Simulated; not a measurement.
`FCCC[SiH3]` + `C=NCS` → `C=NCS[SiH3]` + `CCCF`  (ligand exchange at the Si–C bond)

Program: an electronic-structure code. Geometries: PBE0-D4/def2-TZVP. ΔE: electronic, gas phase. CCSD(T)/CBS is the MP2 limit (def2-TZVPP, def2-QZVPP) plus CCSD(T) − MP2 in def2-TZVPP, frozen cores. DFT in def2-TZVPP. One conformer a species, not always the lowest.

`FCCC[SiH3]`:

Cartesian coordinates in Å:
```
F -0.499 -0.213 2.603
C 0.630 0.250 1.946
C 0.623 -0.207 0.508
C -0.563 0.327 -0.287
Si -0.612 -0.281 -2.061
H 1.503 -0.136 2.482
H 0.623 1.343 2.015
H 0.632 -1.302 0.493
H 1.567 0.116 0.055
H -1.497 0.037 0.204
H -0.549 1.423 -0.298
H -0.690 -1.767 -2.096
H 0.622 0.134 -2.784
H -1.791 0.275 -2.778
```

`C=NCS`:

```xyz
9

C     0.763    0.796    1.133
N     0.103    0.780    0.061
C     0.005   -0.470   -0.641
S    -1.692   -1.102   -0.650
H     1.261   -0.091    1.547
H     0.850    1.727    1.691
H     0.334   -0.321   -1.671
H     0.605   -1.274   -0.192
H    -2.229   -0.045   -1.279
```

`C=NCS[SiH3]`:

Z-matrix (Å, degrees):
```
C
N 1 1.433
S 1 1.824 2 110.1
H 1 1.092 2 108.6 3 118.3
H 1 1.098 2 113.9 3 -119.6
C 2 1.258 1 118.4 3 117.4
Si 3 2.140 1 98.5 2 41.0
H 6 1.089 2 119.2 1 -179.2
H 6 1.098 2 123.1 1 0.6
H 7 1.482 3 114.0 1 -76.4
H 7 1.485 3 110.7 1 48.5
H 7 1.486 3 103.2 1 165.9
```

`CCCF`:

```xyz
11

C     0.371   -1.146    0.456
C    -0.308   -0.187   -0.507
C    -0.211    1.253   -0.076
F     1.116    1.657   -0.035
H     1.430   -0.907    0.559
H     0.291   -2.178    0.107
H    -0.083   -1.093    1.449
H     0.123   -0.282   -1.508
H    -1.373   -0.430   -0.601
H    -0.624    1.397    0.929
H    -0.733    1.916   -0.773
```

```json
{"species": "`FCCC[SiH3]`", "B2PLYP energy (Eh)": "-508.86950"}
{"species": "`C=NCS`", "B2PLYP energy (Eh)": "-531.95015"}
{"species": "`C=NCS[SiH3]`", "B2PLYP energy (Eh)": "-822.55122"}
{"species": "`CCCF`", "B2PLYP energy (Eh)": "-218.29396"}
```

Problem. Work out ΔE.

Solution. ΔE = (-822.55122) + (-218.29396) − (-508.86950) − (-531.95015) = -0.02553 Eh = -67.0 kJ/mol. CCSD(T)/CBS gives -67.7 kJ/mol.

Largest T1 diagnostic among the species: 0.012.

The D4 term adds −4.0 kJ/mol with B3LYP and −2.1 kJ/mol with PBE0; it sums over pairs of atoms, weighted by their polarisabilities, and B3LYP, whose exchange is more repulsive, gets the larger term.

B3LYP here is the variant with VWN-RPA as its local correlation; programs differ in this.

Wall times of runs on species here (9 to 14 atoms): PBE0-D4/def2-TZVPP single point (4 runs), 1.7 to 4.4 s each; PBE0-D4/def2-TZVP relaxation (4 runs), 10 to 69 s each; MP2/def2-QZVPP single point (4 runs), 13 to 35 s each; PBE0-D4/def2-TZVP vibrational analysis (3 runs), 71 s to 3.5 min each; CCSD(T)/def2-TZVPP single point (4 runs), 36 s to 5 min each. They ran on 2 to 4 threads of various Arm Neoverse and Intel Xeon processors (where recorded). Some hosts were shared, and the program was a development build.
